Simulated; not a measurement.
```yaml
crystal:
  periodic: [false, false, false]
  atoms:
    - {symbol: C, position_ang: [-0.014175, 1.510965, 3.209913]}
    - {symbol: C, position_ang: [-0.627501, 1.842303, 1.855999]}
    - {symbol: C, position_ang: [-0.023835, 3.130998, 1.311149]}
    - {symbol: C, position_ang: [-2.138739, 1.984985, 1.980876]}
    - {symbol: O, position_ang: [-0.382142, 0.726815, 1.013131]}
    - {symbol: Ge, position_ang: [0.404892, 0.696491, -0.585543]}
    - {symbol: O, position_ang: [0.181098, -1.065828, -0.727739]}
    - {symbol: C, position_ang: [0.575524, -1.924023, -1.787331]}
    - {symbol: C, position_ang: [-0.677525, -2.655798, -2.249378]}
    - {symbol: C, position_ang: [1.581697, -2.911167, -1.210287]}
    - {symbol: C, position_ang: [1.197095, -1.165989, -2.953928]}
    - {symbol: H, position_ang: [-0.220978, 2.298978, 3.938276]}
    - {symbol: H, position_ang: [1.068572, 1.398731, 3.117683]}
    - {symbol: H, position_ang: [-0.424132, 0.570913, 3.583161]}
    - {symbol: H, position_ang: [-0.221813, 3.959285, 1.995321]}
    - {symbol: H, position_ang: [-0.451283, 3.390193, 0.338438]}
    - {symbol: H, position_ang: [1.060197, 3.040882, 1.196875]}
    - {symbol: H, position_ang: [-2.401870, 2.783517, 2.678979]}
    - {symbol: H, position_ang: [-2.579524, 2.216363, 1.008191]}
    - {symbol: H, position_ang: [-2.571930, 1.049227, 2.338374]}
    - {symbol: H, position_ang: [-0.440795, -3.389981, -3.023428]}
    - {symbol: H, position_ang: [-1.402895, -1.946249, -2.654212]}
    - {symbol: H, position_ang: [-1.138877, -3.171381, -1.405337]}
    - {symbol: H, position_ang: [2.477390, -2.385012, -0.871556]}
    - {symbol: H, position_ang: [1.145273, -3.428662, -0.354242]}
    - {symbol: H, position_ang: [1.877042, -3.652946, -1.956466]}
    - {symbol: H, position_ang: [0.494197, -0.440015, -3.372446]}
    - {symbol: H, position_ang: [2.099429, -0.631095, -2.644406]}
    - {symbol: H, position_ang: [1.475806, -1.860702, -3.749569]}
basis:
  gaussian: {orbitals: 6-31G}
magnetization: {spin_polarized: true, initial_magnetization: 1}
hamiltonian: {xc: {name: wPBEh}}
output: {forces: true}
```

```sh
$ dft run in.yaml --threads 11 --pin off --events-out ev --progress --plain --max-ram 174080MiB --backend cpu
```

Output, abridged:

```
Error: a molecule whose nuclei and cores have a total charge of 114 cannot have a net charge of 0 together with 1 unpaired electrons
```

Task: What is wrong with this run?

Result: The number of unpaired electrons doesn't fit the electron count. The program refused the input.
